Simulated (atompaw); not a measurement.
**dysprosium: PAW (atompaw) pseudisation with LDA (PW92), scalar-relativistic reference atom.**

atompaw 4.2.0.5 was run on this input:

```
Dy 66
LDA-PW scalarrelativistic loggrid 2001 logderivrange -4 5 226
6 6 5 4 0 0
6 0 1.5
6 1 0
5 2 0.5
4 3 10
0 0 0
c
c
c
c
c
v
c
c
c
v
v
c
c
v
v
3
3.00 2.65 2.55 1.65
y
1.8
n
n
y
5.1
n
y
1.45
n
custom rrkj vanderbiltortho besselshape
4 0.5 troulliermartins
3.00
3.00
2.25
3.00
3.00
3.00
1.40
1.40
PWSCFOUT
UPFDX 0.0125d0 UPFXMIN -7.d0 UPFZMESH 66.d0
END
```

Command:

```bash
atompaw < Dy.input > Dy.log
```

The program printed (summary file):

```
[... start of the log left out ...]
         rc =    3.0018924647753131
        irc =         1517
   rc_shape =    2.6568805086163367
    rc_vloc =    2.5509244666442874
    rc_core =    1.6526022800038276
   Vloc: Norm-conserving Troullier-Martins with l= 4;e=   5.0000E-01
   Projector type: RRKJ pseudization + Vanderbilt ortho.
   Bessel compensation charge shape zeroed at   2.6569E+00

 Number of basis functions     8
 No.   n  nodes  l      Energy         Cp coeff         Occ
  1    6    5    0   -0.2768671E+00  0.6366996E+02  0.1500000E+01
  2  999    6    0    0.1800000E+01  0.1803059E+00  0.0000000E+00
  3    5    3    1   -0.1838494E+01 -0.4176525E+01  0.6000000E+01
  4    6    4    1   -0.8658454E-01 -0.3615012E+01  0.0000000E+00
  5    5    2    2   -0.8248788E-01  0.6203926E+01  0.5000000E+00
  6  999    3    2    0.5100000E+01  0.4517747E-02  0.0000000E+00
  7    4    0    3   -0.2110369E+00 -0.9057457E+00  0.1000000E+02
  8  999    1    3    0.1450000E+01 -0.1366100E+01  0.0000000E+00

 Eigenvalues of overlap operator (in the basis of projectors):
    1       -7.51388194E-01
    2        2.34751258E-02
    3        1.32491028E-01
    4        3.14346647E+00
    5        3.63383074E+01
    6        8.50958172E+01
    7        1.06867209E+02
    8        1.17742710E+02

The overlap operator has at least one negative eigenvalue!
It might be not positive definite...
Program is stopping.
This probably means that your projectors are too similar
or that your PAW basis is incomplete.
Advice: try to change your input parameters (f.i. : reference energies).
```

The run stopped because the overlap operator built from these waves and projectors is not positive definite.

The run took about 63 s on one core of a shared server CPU.
